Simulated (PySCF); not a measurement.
## Electron correlation in Po⁺ (polonium, charge +1)

[Xe] 4f14 5d10 6s2 6p2 6d1, one real determinant (an excited configuration). Computed with PySCF 2.14 in aug-cc-pVTZ-PP with one added diffuse shell each of d, f type with ECP60MDF (6s5p5d3f, 67 functions), with a scalar-relativistic core potential. Frozen: 5s2 5p6 5d10; 5 electrons correlated.

| level | correlation energy (mhartree) |
| --- | --- |
| CCSD | -74.21 |
| (T) | -7.02 |
| CCSD(T) | -81.23 |

Diagnostics: T1 = 0.041, D1 = 0.1268, largest double amplitude 0.520.

Problem. Is a single reference adequate?

Solution. Not fully. The real determinant used has ⟨L²⟩ near 8 against 12 for a pure F term, so it mixes terms. Spin-orbit coupling is strong in this species (close to jj coupling), so the high-spin LS determinant is a model state, not a physical level. The outer electron is Rydberg-like, and this basis confines it to a smaller radius and binds it less than a complete one would. T1 exceeds 0.03, a sign that the reference determinant is poor. A double-excitation amplitude exceeds 0.15, a sign of near-degeneracy.

The reference is one real determinant that mixes LS terms of this configuration.

Spin-orbit coupling is strong in this species, so the high-spin LS determinant is a model state.
